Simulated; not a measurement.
Th III, 88 electrons, occupied as [Xe] 4f14 5d10 5f1 6s1.75 6p6 6d1 7s0.25 (fractional occupations, a model configuration).

Calculated with a radial shooting solver on a logarithmic mesh with Libxc functionals: Dirac Kohn-Sham, PBE, spin-unpolarised, spherical densities, finite nucleus; open shells fill j = l - 1/2 first; Fermi nuclear charge, rms radius 5.7848 fm.

Energy parts (Ry):
| part | energy |
|---|---|
| total | -53042.1729 |
| kinetic | 64140.3124 |
| electron-nucleus | -136056.9981 |
| Hartree | 19792.8115 |
| exchange-correlation | -918.2987 |

Orbitals (lengths in bohr, moments of r in powers of bohr; <r^-3> diverges for s and p1/2):
| orbital | occ. | eigenvalue (Ry) | <r^-3> | <r^4> | <r> |
|---|---|---|---|---|---|
| 1s1/2 | 2 | -8060.919 | - | 2.205e-07 | 0.01411 |
| 2s1/2 | 2 | -1493.856 | - | 0.00003025 | 0.05847 |
| 2p1/2 | 2 | -1440.796 | - | 0.00001738 | 0.04746 |
| 2p3/2 | 4 | -1188.503 | 32620 | 0.00003171 | 0.05741 |
| 3s1/2 | 2 | -374.8474 | - | 0.001078 | 0.1521 |
| 3p1/2 | 2 | -350.4425 | - | 0.0009164 | 0.1430 |
| 3p3/2 | 4 | -292.6610 | 8014 | 0.001421 | 0.1610 |
| 3d3/2 | 4 | -253.2032 | 1422 | 0.0009055 | 0.1390 |
| 3d5/2 | 6 | -241.3428 | 1108 | 0.001028 | 0.1443 |
| 4s1/2 | 2 | -94.73952 | - | 0.02218 | 0.3317 |
| 4p1/2 | 2 | -83.76275 | - | 0.02270 | 0.3303 |
| 4p3/2 | 4 | -68.87315 | 2086 | 0.03397 | 0.3663 |
| 4d3/2 | 4 | -51.16524 | 345.1 | 0.03627 | 0.3643 |
| 4d5/2 | 6 | -48.41038 | 261.9 | 0.04061 | 0.3752 |
| 4f5/2 | 6 | -25.18436 | 63.47 | 0.04571 | 0.3677 |
| 4f7/2 | 8 | -24.48216 | 59.56 | 0.04834 | 0.3732 |
| 5s1/2 | 2 | -21.39168 | - | 0.4189 | 0.6987 |
| 5p1/2 | 2 | -17.20750 | - | 0.5111 | 0.7293 |
| 5p3/2 | 4 | -13.80391 | 474.7 | 0.7729 | 0.8087 |
| 5d3/2 | 4 | -7.66538 | 63.60 | 1.386 | 0.9163 |
| 5d5/2 | 6 | -7.16664 | 47.63 | 1.572 | 0.9451 |
| 6s1/2 | 1.75 | -4.15595 | - | 10.29 | 1.550 |
| 6p1/2 | 2 | -2.96744 | - | 16.70 | 1.734 |
| 6p3/2 | 4 | -2.40832 | 75.75 | 26.98 | 1.954 |
| 5f5/2 | 1 | -1.08981 | 4.369 | 22.32 | 1.609 |
| 7s1/2 | 0.25 | -1.07315 | - | 308.6 | 3.643 |
| 6d3/2 | 1 | -1.07101 | 5.914 | 123.6 | 2.778 |
| 5f7/2 | 0 | -1.04454 | 3.979 | 25.17 | 1.653 |
| 6d5/2 | 0 | -1.02528 | 4.360 | 142.0 | 2.878 |

The highest occupied level is 6d3/2 at -14.572 eV. Summed over all electrons, <r^2> = 64.83 bohr^2, which gives a Langevin (diamagnetic) susceptibility term of -51.3 x 10^-6 cm^3/mol. The density falls to 0.001 e/bohr^3 at r = 4.27 bohr. The electron density at the nucleus is 5.216e+06 e/bohr^3.

Run time: the calculation behind this took 0.27 s (wall time) on one thread (processor not recorded).
